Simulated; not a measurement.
Spin polarisation of the 5f11 shell in Es. Start: [Rn] 5f(up 5.5, down 5.5) 7s2; electrons of 5f are moved from spin down to spin up, other shells keep equal spins. Method: scalar-relativistic Kohn-Sham, PBEsol, spin-polarised, spherical densities, point nucleus; computed with a radial shooting solver on a logarithmic mesh with Libxc functionals.

\begin{tabular}{lrrrrr}
moment (Bohr magnetons) & E - E(0) (eV) & e(5f up) (eV) & e(5f down) (eV) & 7s down minus up (eV) & 6p down minus up (eV) \\ \hline
0 & 0.000 & -4.555 & -4.555 & 0.000 & 0.000 \\
0.75 & -0.077 & -4.757 & -4.344 & 0.032 & 0.268 \\
1.5 & -0.309 & -4.949 & -4.125 & 0.063 & 0.536 \\
2.25 & -0.696 & -5.132 & -3.895 & 0.095 & 0.805 \\
3 & -1.237 & -5.306 & -3.657 & 0.127 & 1.074 \\
\end{tabular}

At moment 3 the spin-polarisation energy is -1.237 eV and the 5f exchange splitting 1.650 eV, that is 0.550 eV per Bohr magneton; E = -I m^2/4 would give I = 0.550 eV.

Cost: 5 timed runs behind this took 0.39 to 0.4 s of wall time each (median 0.39 s), on one thread (processor not recorded).
